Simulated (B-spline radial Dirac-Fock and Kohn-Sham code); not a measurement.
**2s emission of Es⁵⁺**

System: Es⁵⁺ in the configuration [Rn] 5f8.

Calculated with a radial B-spline solver, using a relativistic independent-particle model: LDA orbitals of the hole state, radiative multipoles to third order, Auger rates from the Coulomb interaction with a continuum orbital, Dirac-Fock energies.

```
       line  multipole  energy (eV)  width (meV)  share (%)
      L1-L3         E1       6409.3          298       8.28
Lβ4 (L1-M2)         E1      20224.5         1300       36.1
Lβ3 (L1-M3)         E1      21521.7          917       25.5
      L1-M4         E2      22172.2         70.2       1.95
      L1-M5         E2      22420.5          104       2.89
Lγ2 (L1-N2)         E1      25097.9          358       9.93
Lγ3 (L1-N3)         E1      25451.5          303       8.41
      L1-N4         E2      25758.4         12.5      0.348
      L1-N5         E2      25821.5         20.2      0.562
      L1-O2         E1      26435.5         94.7       2.63
Lγ4 (L1-O3)         E1      26525.2         82.3       2.28
      L1-O4         E2      26647.9         2.57     0.0713
      L1-O5         E2      26661.6         4.21      0.117
      L1-P2         E1      26768.4         19.0      0.529
      L1-P3         E1      26786.1         16.0      0.444
```

The listed lines hold 100.0 % of the radiative rate. The radiative width is 3.60 eV in the length form and 3.63 eV in the velocity form; the two differ because the transition energies are not eigenvalue differences of the potential that gave the orbitals.
